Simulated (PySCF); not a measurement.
CH₁₀O₂Si₃. Atoms are numbered in the order given.

```xyz
16

Si    -0.0716    -0.9180    -0.7055
C      0.1959    -2.6364    -0.0451
O      1.3225    -0.0265    -0.5691
Si     2.1261     1.0640     0.3903
O     -1.2655    -0.1929     0.1924
Si    -2.1753     1.1761     0.4288
H     -0.4578    -0.9086    -2.1402
H      0.4648    -2.5995     1.0228
H     -0.7189    -3.2418    -0.1477
H      1.0091    -3.1425    -0.5894
H      3.4006     1.4333    -0.2819
H      1.2961     2.2882     0.5880
H      2.4267     0.4696     1.7257
H     -3.5565     0.7756     0.8130
H     -1.5793     1.9942     1.5223
H     -2.2265     1.9942    -0.8188
```

Geometry optimised at B3LYP-D3(BJ)/def2-SVP. The values are those of a single conformer.

Level of theory: PBE/def2-TZVP in PySCF.

ESP charges are fitted to the potential on shells at 1.4 to 2.0 van der Waals radii. Atomic charges (e):

```csv
atom,Mulliken,meta-Löwdin,Löwdin,IAO,ESP fit
Si1,0.45,1.16,0.02,1.29,0.82
C2,-0.46,-0.63,…,-0.77,-0.80
O3,-0.32,-0.80,0.02,-0.85,-0.38
Si4,0.25,0.69,0.13,0.82,0.31
O5,-0.32,-0.80,0.02,-0.85,-0.34
Si6,0.24,0.69,0.13,0.82,0.26
H7,-0.05,-0.13,…,-0.16,-0.15
H8,0.14,0.14,0.14,0.17,0.21
H9,0.13,0.14,0.14,0.17,0.20
H10,0.13,0.14,0.14,0.17,0.21
H11,-0.03,-0.09,…,-0.12,-0.05
H12,-0.04,-0.10,…,-0.14,-0.06
H13,-0.04,-0.11,…,-0.14,-0.06
H14,-0.03,-0.10,…,-0.13,-0.05
H15,-0.03,-0.10,…,-0.13,-0.05
H16,-0.03,-0.10,…,-0.14,-0.06
```

Problem. Some entries are withheld; supply them. (Estimate from the structure and the level; the computed values follow.)

Solution. 
- C2, Löwdin: -0.44
- H7, Löwdin: -0.03
- H11, Löwdin: -0.04
- H12, Löwdin: -0.04
- H13, Löwdin: -0.04
- H14, Löwdin: -0.04
- H15, Löwdin: -0.04
- H16, Löwdin: -0.04

Computed Mayer and Wiberg (Löwdin basis) orders of the bonds:
```tsv
bond	Mayer	Wiberg
Si1–C2	1.02	1.22
Si1–O3	1.17	1.54
O3–Si4	1.18	1.61
Si1–O5	1.15	1.54
O5–Si6	1.17	1.61
Si1–H7	0.92	0.89
C2–H8	0.94	0.89
C2–H9	0.94	0.90
C2–H10	0.94	0.90
Si4–H11	0.94	0.97
Si4–H12	0.93	0.96
Si4–H13	0.93	0.97
Si6–H14	0.94	0.97
Si6–H15	0.93	0.97
Si6–H16	0.93	0.96
```
